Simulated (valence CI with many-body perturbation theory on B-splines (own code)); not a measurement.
## E1 transitions of Og113+

Calculated by configuration interaction combined with many-body perturbation theory (CI+MBPT): three valence electrons over a frozen Dirac-Fock core [He], radial functions for each j: 11 s, 11 p, 10 d, 8 f, 5 g, 2 h, with the one-electron correlation potential Σ1, the two-electron term Σ2, the three-electron term Σ3, Breit, model QED; selected CI, second order for the rest, scaled by the run's own slope (own B-spline code, finite nucleus).

The last digits are not significant, and no measured levels were compared; by estimate large intervals hold to a few tenths of a per cent, small ones and those within an open d or f shell to about a per cent. The start configuration was taken from a lighter ion of the sequence.

Lines 101 to 150 of 595 in falling wavelength, among levels below 4268.1 Ry, chosen from the strongest by gf and those to the six lowest levels. Wavelengths and rates use the calculated energies. Electric multipoles are in the length gauge, E1 and E2 with the static RPA response of the core. Weak lines are less certain than strong ones. Lines between different terms over intervals too small for the method are left out, as are lines whose strength nearly cancels. The highest levels of a list are the least certain.

Levels are named by their leading jj configuration (3d3/2^4 stands for four electrons in 3d with j = 3/2), which in mixed levels can hold well under half, so a name can repeat and another be missing. Letters in brackets count levels of one name in rising energy.

| λ vac (Å) | Upper | Lower | A (s⁻¹) | S (a.u.) |
| --- | --- | --- | --- | --- |
| 7.001 | (2s 2p1/2 6p1/2) J=1/2 [b] | (2s 2p1/2 5d3/2) J=1/2 | 2.86e+13 | 9.70e-03 |
| 6.996 | (2s 2p1/2 6p1/2) J=1/2 [b] | (2s 2p1/2 5d3/2) J=3/2 [b] | 3.65e+13 | 1.23e-02 |
| 6.996 | (2s 2p1/2 6s) J=3/2 | (2s 2p1/2 5p3/2) J=3/2 [b] | 2.17e+13 | 1.47e-02 |
| 6.993 | (2p1/2^2 6s) J=1/2 | (2p1/2^2 5p3/2) J=3/2 | 9.76e+13 | 3.30e-02 |
| 6.991 | (2s 2p1/2 6s) J=3/2 | (2s 2p1/2 5p3/2) J=5/2 | 7.34e+13 | 4.95e-02 |
| 6.988 | (2s 2p1/2 6s) J=1/2 [a] | (2s 2p1/2 5p3/2) J=3/2 [a] | 9.78e+13 | 3.29e-02 |
| 6.985 | (2s^2 6s) J=1/2 | (2s^2 5p3/2) J=3/2 | 9.83e+13 | 3.31e-02 |
| 6.979 | (2s 2p1/2 6s) J=1/2 [b] | (2s 2p1/2 5p3/2) J=1/2 | 4.32e+13 | 1.45e-02 |
| 6.976 | (2s 2p1/2 6s) J=1/2 [b] | (2s 2p1/2 5p3/2) J=3/2 [b] | 5.47e+13 | 1.83e-02 |
| 6.541 | (2s 2p1/2 4d3/2) J=3/2 [b] | (2s 2p1/2 4p1/2) J=1/2 [b] | 3.49e+13 | 1.93e-02 |
| 6.528 | (2s 2p1/2 4d3/2) J=1/2 | (2s 2p1/2 4p1/2) J=1/2 [b] | 5.14e+13 | 1.41e-02 |
| 6.523 | (2s 2p1/2 4p3/2) J=3/2 [b] | (2s 2p1/2 4s) J=1/2 [b] | 3.79e+13 | 2.07e-02 |
| 6.520 | (2s 2p1/2 4p3/2) J=1/2 | (2s 2p1/2 4s) J=1/2 [b] | 5.75e+13 | 1.57e-02 |
| 6.519 | (2s 2p1/2 4d5/2) J=3/2 | (2p1/2^2 4s) J=1/2 | 3.16e+13 | 1.73e-02 |
| 6.458 | (2s 2p1/2 4p3/2) J=3/2 [a] | (2s 2p1/2 4s) J=1/2 [a] | 6.78e+13 | 3.61e-02 |
| 6.455 | (2s^2 4d3/2) J=3/2 | (2s^2 4p1/2) J=1/2 | 6.46e+13 | 3.43e-02 |
| 6.454 | (2p1/2^2 4d3/2) J=3/2 | (2p1/2^2 4p1/2) J=1/2 | 6.48e+13 | 3.44e-02 |
| 6.452 | (2p1/2^2 4p3/2) J=3/2 | (2p1/2^2 4s) J=1/2 | 3.97e+13 | 2.10e-02 |
| 6.450 | (2s^2 4p3/2) J=3/2 | (2s^2 4s) J=1/2 | 7.19e+13 | 3.81e-02 |
| 6.449 | (2s 2p1/2 4p3/2) J=5/2 | (2s 2p1/2 4s) J=3/2 | 7.22e+13 | 5.73e-02 |
| 6.442 | (2s 2p1/2 4p3/2) J=3/2 [b] | (2s 2p1/2 4s) J=3/2 | 3.20e+13 | 1.69e-02 |
| 6.438 | (2s 2p1/2 4d3/2) J=5/2 | (2s 2p1/2 4p1/2) J=3/2 | 6.62e+13 | 5.23e-02 |
| 6.437 | (2s 2p1/2 4d3/2) J=3/2 [a] | (2s 2p1/2 4p1/2) J=1/2 [a] | 6.29e+13 | 3.31e-02 |
| 6.412 | (2s 2p1/2 4d3/2) J=3/2 [b] | (2s 2p1/2 4p1/2) J=3/2 | 2.96e+13 | 1.54e-02 |
| 5.882 | (2s 2p1/2 6p3/2) J=3/2 [b] | (2s 2p1/2 5d5/2) J=5/2 [b] | 2.20e+13 | 8.83e-03 |
| 5.882 | (2s^2 6p3/2) J=3/2 | (2s^2 5d5/2) J=5/2 | 2.61e+13 | 1.05e-02 |
| 5.881 | (2p1/2^2 6p3/2) J=3/2 | (2p1/2^2 5d5/2) J=5/2 | 2.60e+13 | 1.05e-02 |
| 5.880 | (2s 2p1/2 6p3/2) J=3/2 [a] | (2s 2p1/2 5d5/2) J=5/2 [a] | 2.45e+13 | 9.83e-03 |
| 5.879 | (2s 2p1/2 6p3/2) J=5/2 | (2s 2p1/2 5d5/2) J=7/2 | 2.31e+13 | 1.39e-02 |
| 5.874 | (2s 2p1/2 6d3/2) J=5/2 | (2s 2p1/2 5f5/2) J=7/2 | 1.12e+13 | 6.74e-03 |
| 5.805 | (2s 2p1/2 6d5/2) J=7/2 | (2s 2p1/2 5f7/2) J=9/2 | 8.34e+12 | 6.44e-03 |
| 5.720 | (2p1/2^2 6h9/2) J=9/2 | (2p1/2^2 5g9/2) J=9/2 | 6.04e+12 | 5.58e-03 |
| 5.720 | (2s 2p1/2 6h9/2) J=9/2 [a] | (2s 2p1/2 5g9/2) J=9/2 [a] | 6.04e+12 | 5.58e-03 |
| 5.720 | (2s^2 6h9/2) J=9/2 | (2s^2 5g9/2) J=9/2 | 6.04e+12 | 5.58e-03 |
| 5.720 | (2s 2p1/2 6h9/2) J=11/2 | (2s 2p1/2 5g9/2) J=11/2 | 5.84e+12 | 6.48e-03 |
| 5.669 | (2s 2p1/2 6h11/2) J=9/2 | (2s 2p1/2 5g9/2) J=7/2 | 2.67e+14 | 2.40e-01 |
| 5.669 | (2p1/2^2 6h11/2) J=11/2 | (2p1/2^2 5g9/2) J=9/2 | 2.77e+14 | 2.99e-01 |
| 5.669 | (2s 2p1/2 6h11/2) J=11/2 [b] | (2s 2p1/2 5g9/2) J=9/2 [b] | 2.68e+14 | 2.90e-01 |
| 5.669 | (2s 2p1/2 6h11/2) J=9/2 | (2s 2p1/2 5g9/2) J=9/2 [b] | 1.10e+13 | 9.93e-03 |
| 5.669 | (2s 2p1/2 6h11/2) J=11/2 [a] | (2s 2p1/2 5g9/2) J=9/2 [a] | 2.77e+14 | 2.99e-01 |
| 5.669 | (2s^2 6h11/2) J=11/2 | (2s^2 5g9/2) J=9/2 | 2.77e+14 | 2.99e-01 |
| 5.669 | (2s 2p1/2 6h11/2) J=13/2 | (2s 2p1/2 5g9/2) J=11/2 | 2.77e+14 | 3.49e-01 |
| 5.669 | (2s 2p1/2 6h11/2) J=11/2 [b] | (2s 2p1/2 5g9/2) J=11/2 | 9.20e+12 | 9.93e-03 |
| 5.661 | (2s 2p1/2 6g7/2) J=9/2 | (2s 2p1/2 5f7/2) J=9/2 | 6.40e+12 | 5.73e-03 |
| 5.591 | (2s 2p1/2 6g9/2) J=7/2 | (2s 2p1/2 5f7/2) J=5/2 | 1.75e+14 | 1.21e-01 |
| 5.589 | (2s 2p1/2 6h9/2) J=7/2 | (2s 2p1/2 5g7/2) J=5/2 | 2.60e+14 | 1.79e-01 |
| 5.589 | (2p1/2^2 6h9/2) J=9/2 | (2p1/2^2 5g7/2) J=7/2 | 2.77e+14 | 2.39e-01 |
| 5.589 | (2s 2p1/2 6h9/2) J=9/2 [b] | (2s 2p1/2 5g7/2) J=7/2 [b] | 2.63e+14 | 2.27e-01 |
| 5.589 | (2s 2p1/2 6h9/2) J=7/2 | (2s 2p1/2 5g7/2) J=7/2 [b] | 1.72e+13 | 1.18e-02 |
| 5.589 | (2s 2p1/2 6h9/2) J=9/2 [a] | (2s 2p1/2 5g7/2) J=7/2 [a] | 2.77e+14 | 2.39e-01 |

Run time: the run behind this took 2 min of wall time on one thread of Arm Neoverse V1. The host was shared with other jobs.
